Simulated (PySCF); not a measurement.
## Correlation energy of As (arsenic, neutral)

[Ar] 3d10 4s2 4p2 5s1, high-spin 4P determinant (an excited configuration). All numbers are calculated (PySCF 2.14, scalar relativity through the core potential, in aug-cc-pVDZ-PP with ECP10MDF). Frozen: 3s2 3p6 3d10; 5 electrons correlated.

```json
{"level": "CCSD", "correlation energy (mhartree)": "-70.18"}
{"level": "(T)", "correlation energy (mhartree)": "-1.27"}
{"level": "CCSD(T)", "correlation energy (mhartree)": "-71.45"}
{"level": "CCSDT", "correlation energy (mhartree)": "-71.83"}
```

Diagnostics: T1 = 0.010, D1 = 0.0275, largest double amplitude 0.087.

**Question.** Is a single reference adequate?

**Answer.** Mostly. T1 lies below 0.03, but a double amplitude of this size points to a near-degeneracy that CCSD handles and MP2 describes poorly.
